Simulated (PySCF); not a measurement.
Isomers of C5H11OP, mass 118.055 u with the commonest isotopes. The calculation used CAM-B3LYP/def2-SVPD in PySCF (dipole) on a GFN2-xTB geometry, gas phase. One conformer each, none proved a minimum here; rigid rotors.

Question: Order these by out-of-plane moment Σ m c² = (Ia + Ib − Ic)/2, largest first.
A. `[CH3:1][C:2](=[O:3])[PH:4][CH:5]([CH3:6])[CH3:7]` with C1–C2–P4–C5 138°, C2–P4–C5–C6 -48°
B. `[CH3:1][CH2:2][P@@:3]1(=[O:4])[CH2:5][C@@H:6]1[CH3:7]` with C1–C2–P3–O4 -60°
C. `[CH3:1][CH2:2][C@@H:3]1[CH2:4][CH2:5][P@@H:6]1=[O:7]` with C1–C2–C3–C4 177°, C2–C3–C4–C5 -95°, C3–C4–C5–P6 -18°, C4–C5–P6–O7 138°, C2–C3–P6–C5 101°
D. `[CH3:1][CH2:2][C@H:3]1[CH2:4][P@H:5](=[O:6])[CH2:7]1` with C1–C2–C3–C4 177°, C2–C3–C4–P5 101°, C3–C4–P5–O6 135°, C4–P5–C7–C3 -14°, C2–C3–C7–P5 -100°
E. `[CH3:1][CH:2]([CH3:3])[P:4]1(=[O:5])[CH2:6][CH2:7]1` with C1–C2–P4–O5 -172°
F. `[CH3:1][CH2:2][P:3]1(=[O:4])[CH2:5][CH2:6][CH2:7]1` with C1–C2–P3–O4 56°, C2–P3–C5–C6 91°, P3–C5–C6–C7 17°, C5–C6–C7–P3 -17°, C2–P3–C7–C6 -91°
G. `[CH3:1][CH2:2][CH2:3][PH:4][C:5]([CH3:6])=[O:7]` with C1–C2–C3–P4 -179°, C2–C3–P4–C5 65°, C3–P4–C5–C6 -146°

Answer: A (68.47 u·Å²), F (53.59 u·Å²), G (43.91 u·Å²), E (41.50 u·Å²), B (38.56 u·Å²), D (28.74 u·Å²), C (27.57 u·Å²).

Question: Order these by rotational constant A, smallest first.
A. `[CH3:1][CH2:2][C@@H:3]1[CH2:4][CH2:5][P@@H:6]1=[O:7]` with C1–C2–C3–C4 177°, C2–C3–C4–C5 -95°, C3–C4–C5–P6 -18°, C4–C5–P6–O7 138°, C2–C3–P6–C5 101°
B. `[CH3:1][CH:2]([CH3:3])[P:4]1(=[O:5])[CH2:6][CH2:7]1` with C1–C2–P4–O5 -172°
C. `[CH3:1][CH2:2][P@@:3]1(=[O:4])[CH2:5][C@@H:6]1[CH3:7]` with C1–C2–P3–O4 -60°
D. `[CH3:1][CH2:2][CH2:3][PH:4][C:5]([CH3:6])=[O:7]` with C1–C2–C3–P4 -179°, C2–C3–P4–C5 65°, C3–P4–C5–C6 -146°
E. `[CH3:1][CH2:2][P:3]1(=[O:4])[CH2:5][CH2:6][CH2:7]1` with C1–C2–P3–O4 56°, C2–P3–C5–C6 91°, P3–C5–C6–C7 17°, C5–C6–C7–P3 -17°, C2–P3–C7–C6 -91°
F. `[CH3:1][C:2](=[O:3])[PH:4][CH:5]([CH3:6])[CH3:7]` with C1–C2–P4–C5 138°, C2–P4–C5–C6 -48°
G. `[CH3:1][CH2:2][C@H:3]1[CH2:4][P@H:5](=[O:6])[CH2:7]1` with C1–C2–C3–C4 177°, C2–C3–C4–P5 101°, C3–C4–P5–O6 135°, C4–P5–C7–C3 -14°, C2–C3–C7–P5 -100°

Answer: A (2901 MHz), B (3010 MHz), F (3194 MHz), E (3374 MHz), D (3490 MHz), C (4301 MHz), G (5875 MHz).

Question: Order these by rotational constant B, largest first.
A. `[CH3:1][CH2:2][C@@H:3]1[CH2:4][CH2:5][P@@H:6]1=[O:7]` with C1–C2–C3–C4 177°, C2–C3–C4–C5 -95°, C3–C4–C5–P6 -18°, C4–C5–P6–O7 138°, C2–C3–P6–C5 101°
B. `[CH3:1][CH2:2][P@@:3]1(=[O:4])[CH2:5][C@@H:6]1[CH3:7]` with C1–C2–P3–O4 -60°
C. `[CH3:1][C:2](=[O:3])[PH:4][CH:5]([CH3:6])[CH3:7]` with C1–C2–P4–C5 138°, C2–P4–C5–C6 -48°
D. `[CH3:1][CH2:2][P:3]1(=[O:4])[CH2:5][CH2:6][CH2:7]1` with C1–C2–P3–O4 56°, C2–P3–C5–C6 91°, P3–C5–C6–C7 17°, C5–C6–C7–P3 -17°, C2–P3–C7–C6 -91°
E. `[CH3:1][CH:2]([CH3:3])[P:4]1(=[O:5])[CH2:6][CH2:7]1` with C1–C2–P4–O5 -172°
F. `[CH3:1][CH2:2][CH2:3][PH:4][C:5]([CH3:6])=[O:7]` with C1–C2–C3–P4 -179°, C2–C3–P4–C5 65°, C3–P4–C5–C6 -146°

Answer: A (2070 MHz), E (1939 MHz), D (1752 MHz), C (1482 MHz), B (1443 MHz), F (1204 MHz).

| SMILES | point group | Ia (u·Å²) | Ib (u·Å²) | Ic (u·Å²) | κ | μa (D) | μb (D) | μc (D) |
| --- | --- | --- | --- | --- | --- | --- | --- | --- |
| CC[C@@H]1CC[P@@H]1=O | C1 | 174.20 | 244.14 | 363.20 | -0.10 | 0.51 | 3.95 | 1.23 |
| CCCPC(C)=O | C1 | 144.80 | 419.72 | 476.69 | -0.88 | 0.26 | 0.91 | 2.16 |
| CCP1(=O)CCC1 | C1 | 149.77 | 288.39 | 330.99 | -0.76 | 1.26 | 4.03 | 0.93 |
| CC(=O)PC(C)C | C1 | 158.24 | 341.12 | 362.41 | -0.90 | 0.06 | 1.76 | 1.63 |
| CC[C@H]1C[P@H](=O)C1 | C1 | 86.02 | 420.61 | 449.15 | -0.97 | 4.66 | 0.66 | 0.37 |
| CC(C)P1(=O)CC1 | C1 | 167.89 | 260.58 | 345.45 | -0.38 | 2.22 | 3.80 | 0.54 |
| CC[P@@]1(=O)C[C@@H]1C | C1 | 117.49 | 350.21 | 390.58 | -0.90 | 0.35 | 4.08 | 0.91 |

Cost: 7 timed runs behind this (TDDFT CAM-B3LYP/def2-SVPD; inputs of 18 atoms) took 53 s to 2.1 min of wall time each (median 75 s), on one thread of Arm Neoverse N1 or Arm Neoverse V1 (where recorded). Some hosts were shared with other jobs.
